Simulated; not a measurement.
Start from `N[CH2][GeH]([OH])[F]` and change one atom or group to get `N[CH2][GeH]([F])[SH]`.

PBE0-D4/def2-TZVP geometries, multiplicity 1. Each molecule was computed in one conformer, which needn't be the lowest.

Scalar relativity is left out up to krypton.

```csv
property,`N[CH2][GeH]([OH])[F]`
HOMO energy (B3LYP/def2-TZVPP) / eV,-7.01
LUMO energy (ωB97M-V/def2-TZVPP) / eV,1.97
LUMO energy (PBE0/def2-TZVPP) / eV,0.43
size of the dipole moment (ωB97M-V/def2-TZVPP) / D,2.56
HOMO energy (PBE/def2-TZVPP) / eV,-5.74
size of the dipole moment (B3LYP/def2-TZVPP) / D,2.57
```

(1) What does the change do to each property? (An estimate is asked.)

Answers

(1) The program gave:
```tsv
property	`N[CH2][GeH]([F])[SH]`	shift
HOMO energy (B3LYP/def2-TZVPP) / eV	-6.99	0.02
LUMO energy (ωB97M-V/def2-TZVPP) / eV	1.93	-0.04
LUMO energy (PBE0/def2-TZVPP) / eV	0.27	-0.16
size of the dipole moment (ωB97M-V/def2-TZVPP) / D	3.44	0.88
HOMO energy (PBE/def2-TZVPP) / eV	-5.76	-0.02
size of the dipole moment (B3LYP/def2-TZVPP) / D	3.44	0.87
```

Dipoles are sizes alone; their direction can turn.

B3LYP here is the variant with VWN-RPA as its local correlation; programs differ in this.

Positive LUMOs are unbound, so they and the gaps depend on the basis.

Wall-clock times of runs on species here (11 atoms): PBE0-D4/def2-TZVPP single point (2 runs), 3.4 to 6 s each on 2 to 4 threads; PBE0-D4/def2-TZVP relaxation (2 runs), 35 to 45 s each on 2 to 4 threads, plus one NVIDIA H100 GPU for one of the runs. They ran on AMD EPYC 7R13 or Arm Neoverse V1. The hosts and some GPUs were shared, so the times are rough. The program was a development build.
